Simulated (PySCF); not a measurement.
C3H5ClOSi.
SMILES with atom numbers: `[O:1]=[C:2]([Cl:3])/[CH:4]=[CH:5]/[SiH3:6]` (hydrogens: H7 on C4; H8 on C5; H9, H10, H11 on Si6)

Level of theory: PBE0-D3(BJ)/def2-SVP geometry optimisation, gas phase in PySCF.

(1) List the bond lengths, angles and torsions at this level.

Answers

(1) 
```csv
bond,length (pm)
O1=C2,118.7
C2–Cl3,178.5
C2–C4,148.2
C4=C5,134.2
C5–Si6,187.6
C4–H7,109.3
C5–H8,109.9
"Si6–H9, Si6–H10, Si6–H11",149.3
```

Bonds in one row agree within 1 pm and their mean is given. A selection of angles:
```csv
angle,degrees
O1–C2–Cl3,121.0
O1–C2–C4,127.1
Cl3–C2–C4,111.9
C2–C4–C5,120.2
C2–C4–H7,116.7
C5–C4–H7,123.1
C4–C5–Si6,123.9
C4–C5–H8,116.3
Si6–C5–H8,119.8
C5–Si6–H9,109.5
H9–Si6–H10,108.6
```

Torsions: O1–C2–C4–C5 -1° (synperiplanar); C2–C4–C5–Si6 180° (antiperiplanar).

Of the pairs four or more bonds apart, O1···H8 is among the closest relative to their van der Waals radii: 2.53 Å, 93 % of the sum of Bondi's values. The 6 heavy atoms lie in one plane (0.005 Å rms). Si6 (SiH3 silicon) is tetrahedral (angles from 108.6° to 110.1°). The C–C distances run from 1.342 Å (C4=C5, drawn double) to 1.482 Å (C2–C4, drawn single), a spread of 0.140 Å.

Point group: Cs (every atom within 0.08 Å of its image). Not checked by PBE0-D3(BJ)/def2-SVP frequencies. One conformer, not necessarily the lowest.

On one thread, Arm Neoverse V1 (aarch64), shared host with 32 logical CPUs at a one-minute load of 17, this took 22 s of wall time and 0.51 GiB of memory at its peak. That covers the optimisation of the geometry.
